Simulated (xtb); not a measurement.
xtb input (GFN2-xTB):

```bash
xtb mol.xyz --gfn 2 --ohess tight --chrg -1 --uhf 1
```
mol.xyz:
```
2

K     -0.53107675    -0.45079494    -0.75392407
F      0.51148418     0.46615480     0.75819754
```

Output:

```
-----------------------------------------------------------
     |                   =====================                   |
     |                           x T B                           |
     |                   =====================                   |
     |                         S. Grimme                         |
     |          Mulliken Center for Theoretical Chemistry        |
     |                    University of Bonn                     |
      -----------------------------------------------------------

   xtb is free software: you can redistribute it and/or modify it under
   the terms of the GNU Lesser General Public License as published by
   the Free Software Foundation, either version 3 of the License, or
   (at your option) any later version.

   xtb is distributed in the hope that it will be useful,
   but WITHOUT ANY WARRANTY; without even the implied warranty of
   MERCHANTABILITY or FITNESS FOR A PARTICULAR PURPOSE.  See the
   GNU Lesser General Public License for more details.

   Cite this work as:
   * C. Bannwarth, E. Caldeweyher, S. Ehlert, A. Hansen, P. Pracht,
     J. Seibert, S. Spicher, S. Grimme, WIREs Comput. Mol. Sci., 2020, 11,
     e01493. DOI: 10.1002/wcms.1493

   for GFN2-xTB:
   * C. Bannwarth, S. Ehlert and S. Grimme., J. Chem. Theory Comput., 2019,
     15, 1652-1671. DOI: 10.1021/acs.jctc.8b01176
   for GFN1-xTB:
   * S. Grimme, C. Bannwarth, P. Shushkov, J. Chem. Theory Comput., 2017,
     13, 1989-2009. DOI: 10.1021/acs.jctc.7b00118
   for GFN0-xTB:
   * P. Pracht, E. Caldeweyher, S. Ehlert, S. Grimme, ChemRxiv, 2019, preprint.
     DOI: 10.26434/chemrxiv.8326202.v1
   for GFN-FF:
   * S. Spicher and S. Grimme, Angew. Chem. Int. Ed., 2020, 59, 15665-15673.
     DOI: 10.1002/anie.202004239

   for ALPB and GBSA implicit solvation:
   * S. Ehlert, M. Stahn, S. Spicher, S. Grimme, J. Chem. Theory Comput.,
     2021, 17, 4250-4261. DOI: 10.1021/acs.jctc.1c00471

   for ddCOSMO and CPCM-X implicit solvation:
   * M. Stahn, S. Ehlert, S. Grimme, J. Phys. Chem. A,
     2023, XX, XXXX-XXXX. DOI: 10.1021/acs.jpca.3c04382

   for DFT-D4:
   * E. Caldeweyher, C. Bannwarth and S. Grimme, J. Chem. Phys., 2017,
     147, 034112. DOI: 10.1063/1.4993215
   * E. Caldeweyher, S. Ehlert, A. Hansen, H. Neugebauer, S. Spicher,
     C. Bannwarth and S. Grimme, J. Chem. Phys., 2019, 150, 154122.
     DOI: 10.1063/1.5090222
   * E. Caldeweyher, J.-M. Mewes, S. Ehlert and S. Grimme, Phys. Chem. Chem. Phys.
     2020, 22, 8499-8512. DOI: 10.1039/D0CP00502A

   for sTDA-xTB:
   * S. Grimme and C. Bannwarth, J. Chem. Phys., 2016, 145, 054103.
     DOI: 10.1063/1.4959605

   in the mass-spec context:
   * V. Asgeirsson, C. Bauer and S. Grimme, Chem. Sci., 2017, 8, 4879.
[...]

Wiberg/Mayer (AO) data.
largest (>0.10) Wiberg bond orders for each atom

 ---------------------------------------------------------------------------
     #   Z sym  total        # sym  WBO       # sym  WBO       # sym  WBO
 ---------------------------------------------------------------------------
     1  19 K    0.172 --     2 F    0.172
     2   9 F    0.172 --     1 K    0.172
 ---------------------------------------------------------------------------

molecular dipole:
                 x           y           z       tot (Debye)
 q only:       -1.401      -1.263      -2.062
   full:       -0.977      -0.890      -1.447       4.981
molecular quadrupole (traceless):
                xx          xy          yy          xz          yz          zz
 q only:        1.381      -3.912       2.256      -6.410      -5.733      -3.637
  q+dip:        2.018      -5.900       3.444      -9.701      -8.599      -5.462
   full:        2.289      -6.716       3.925     -11.045      -9.781      -6.214

           -------------------------------------------------
          |                Geometry Summary                 |
           -------------------------------------------------

      molecular mass/u    :       58.0967041
   center of mass at/Å    :       -0.3252498      -0.2697632      -0.4553885
  moments of inertia/u·Å² :       -0.6259223E-13   0.1648458E+03   0.1648458E+03
rotational constants/cm⁻¹ :       -0.2693247E+15   0.1022630E+00   0.1022630E+00

           -------------------------------------------------
          |               Frequency Printout                |
           -------------------------------------------------
 vibrational frequencies (cm⁻¹)
eigval :        0.00     0.00     0.00     0.00     0.00    95.19
Molecule has the following symmetry elements: (Cinf) (sigma)
It seems to be the Cinfv point group
 reduced masses (amu)
   1: 25.57   2: 32.53   3: 32.53   4: 32.53   5: 25.57   6: 25.57
 IR intensities (km·mol⁻¹)
   1: 16.24   2: 16.78   3: 16.78   4: 16.78   5: 16.25   6: 49.38
 Raman intensities (Ä⁴*amu⁻¹)
   1:  0.00   2:  0.00   3:  0.00   4:  0.00   5:  0.00   6:  0.00
 output can be read by thermo (or use thermo option).
 writing <g98.out> molden fake output.
 recommended (thermochemical) frequency scaling factor: 1.0
           -------------------------------------------------
          |             Thermodynamic Functions             |
           -------------------------------------------------

cin symmetry found (for desy threshold:  0.10E+00) used in thermo

          ...................................................
          :                      SETUP                      :
          :.................................................:
          :  # frequencies                           1      :
          :  # imaginary freq.                       0      :
          :  linear?                              true      :
          :  only rotor calc.                    false      :
          :  symmetry                              cin      :
          :  rotational number                       1      :
          :  scaling factor                  1.0000000      :
          :  rotor cutoff                   50.0000000 cm⁻¹ :
          :  imag. cutoff                  -20.0000000 cm⁻¹ :
          :.................................................:

    mode    ω/cm⁻¹     T·S(HO)/kcal·mol⁻¹    T·S(FR)/kcal·mol⁻¹   T·S(vib)
   ------------------------------------------------------------------------
       1     95.19    -1.05860 ( 92.93%)    -0.86535 (  7.07%)    -1.04492
   ------------------------------------------------------------------------

   temp. (K)  partition function   enthalpy   heat capacity  entropy
                                   cal/mol     cal/K/mol   cal/K/mol   J/K/mol
 298.15  VIB   2.72                  466.803      1.885      3.505
         ROT  0.203E+04              592.502      1.987     17.118
         INT  0.550E+04             1059.304      3.872     20.623
         TR   0.428E+27             1481.254      4.968     38.082
         TOT                        2540.5583     8.8402    58.7050   245.6219

       T/K    H(0)-H(T)+PV         H(T)/Eh          T*S/Eh         G(T)/Eh
   ------------------------------------------------------------------------
    298.15    0.404864E-02    0.426549E-02    0.278927E-01   -0.236272E-01
   ------------------------------------------------------------------------

         :::::::::::::::::::::::::::::::::::::::::::::::::::::
         ::                  THERMODYNAMIC                  ::
         :::::::::::::::::::::::::::::::::::::::::::::::::::::
         :: total free energy          -5.117487110303 Eh   ::
         ::.................................................::
         :: total energy               -5.093859939044 Eh   ::
         :: zero point energy           0.000216851230 Eh   ::
         :: G(RRHO) w/o ZPVE           -0.023844022489 Eh   ::
         :: G(RRHO) contrib.           -0.023627171259 Eh   ::
         :::::::::::::::::::::::::::::::::::::::::::::::::::::

optimized geometry written to: xtbopt.xyz

           -------------------------------------------------
          | TOTAL ENERGY               -5.093859939044 Eh   |
          | TOTAL ENTHALPY             -5.089594450411 Eh   |
          | TOTAL FREE ENERGY          -5.117487110303 Eh   |
          | GRADIENT NORM               0.000002044052 Eh/α |
          | HOMO-LUMO GAP               2.657719618187 eV   |
           -------------------------------------------------

------------------------------------------------------------------------
------------------------------------------------------------------------
 total:
 SCF:
Note: The following floating-point exceptions are signalling: IEEE_UNDERFLOW_FLAG IEEE_DENORMAL
normal termination of xtb
 ANC optimizer:
 analytical hessian:
```
